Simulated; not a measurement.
Bh2+, 105 electrons, occupied as [Rn] 5f14 6d2 7s1 6f2 (not the ground configuration). Method: scalar-relativistic Kohn-Sham, revPBE, spin-polarised, spherical densities, finite nucleus; open shells are filled with parallel spins first (spin-orbit coupling, left out, can overturn this in heavy ions); Fermi nuclear charge, rms radius 5.97 fm (estimated from 0.836 A^(1/3) + 0.57 fm); computed with a radial shooting solver on a logarithmic mesh with Libxc functionals.

Normalised radial functions P(r) = r R(r), r in bohr:

r          5f down    6d up
0.0004705   0.0000   0.0000
0.0006531   0.0000   0.0000
0.0009066   0.0000   0.0000
0.001249    0.0000   0.0000
0.001733    0.0000   0.0001
0.002406    0.0000   0.0002
0.00334     0.0000   0.0005
0.004637    0.0000   0.0011
0.006436    0.0001   0.0025
0.008864    0.0003   0.0056
0.0123      0.0009   0.0124
0.01708     0.0027   0.0262
0.02371     0.0081   0.0521
0.03292     0.0230   0.0951
0.04569     0.0607   0.1517
0.06293     0.1420   0.1953
0.08735     0.2957   0.1718
0.1213      0.5097   0.0250
0.1683      0.6703  -0.1922
0.2337      0.5535  -0.2586
0.3244      0.0113   0.0004
0.4467     -0.7255   0.3483
0.6202     -1.1916   0.3218
0.8609     -1.0974  -0.1737
1.195      -0.6805  -0.6920
1.659      -0.2904  -0.8396
2.285      -0.0842  -0.6208
3.172      -0.0140  -0.2849
4.403      -0.0011  -0.0748
6.112      0.0000  -0.0093
8.484      0.0000  -0.0004
11.78      0.0000  0.0000

5f down: eigenvalue -65.861 eV, 1 radial node at r = 0.326 bohr, <r> = 0.823 bohr, 90 % of the charge inside 1.26 bohr. 6d up: eigenvalue -30.765 eV, 3 radial nodes at r = 0.126, 0.324, 0.781 bohr, <r> = 1.84 bohr, 90 % of the charge inside 2.70 bohr.

The run behind this took 0.41 s of wall time on one thread (processor not recorded).
